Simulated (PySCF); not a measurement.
How does the mean 1H shielding change from PBE0/6-311+G(2d,p) to PBE0/IGLO-III?

PySCF (NMR shieldings with GIAOs, density fitting), isolated neutral molecules in closed-shell states, PBE0-D3(BJ)/def2-SVP geometries kept fixed through all settings. All basis functions are spherical. Basis functions per molecule: 160–229 in 6-311+G(2d,p), 218–304 in IGLO-III.

Mean 1H shielding (ppm):

```csv
molecule,"PBE0/6-311+G(2d,p)",PBE0/IGLO-III
FC(F)[C@@]1(F)C[SiH2]1,28.44,28.32
C=C([SiH3])C(F)(F)F,26.17,26.08
FC(F)(F)[C@H]1C[SiH2]1,29.57,29.46
FC/C(F)=C(\F)[SiH3],26.78,26.68
C=CC[Si](F)(F)F,27.33,?
C[O+]([BH2-]F)CF,27.23,27.08
[BH3-][O+](C)C(F)F,27.56,27.44
B[C@H]1C=C1B(Cl)Cl,25.12,25.04
[SiH3]n1cnnc1,25.06,24.99
BC[SiH2]Cl,26.23,26.16
```

Task: What should PBE0/IGLO-III give for `C=CC[Si](F)(F)F`?

Result: The basis change moves the other 9 molecules by -0.10 ppm on average (standard deviation 0.03), which puts `C=CC[Si](F)(F)F` at 27.33 − 0.10 = 27.23 ppm. A straight line through the pairs, y = 0.988x + 0.21, gives 27.22 ppm. The run gave 27.15 ppm: the mean change misses by 0.08, the line by 0.07 ppm.

Task: Which of the two rules would one have trusted beforehand?

Result: Leaving out each listed molecule in turn and predicting it from the rest, the mean change misses by 0.024 ppm on average and the line by 0.017; so the fitted line, and for `C=CC[Si](F)(F)F` it was the closer one.

Task: How even is the effect, and which conclusions about the order would change?

Result: Among the 9 molecules with both values given it runs from -0.15 ppm for `C[O+]([BH2-]F)CF` to -0.07 ppm for `BC[SiH2]Cl`; `C=CC[Si](F)(F)F` moves by -0.18 ppm, outside this range. The change is of one sign for all of them. No pair among the 9 changes order.

Neither level serves as a reference here, and other classes of molecule may behave otherwise.

Wall times with 10 to 13 atoms in the input: PBE0/6-311+G(2d,p) NMR shielding (10 runs), 14 to 41 s each; PBE0/IGLO-III NMR shielding (10 runs), 19 to 63 s each. They ran on one thread of various Arm Neoverse and Intel Xeon processors. The times give a sense of scale, and aren't a controlled comparison. The hosts were shared with other jobs.
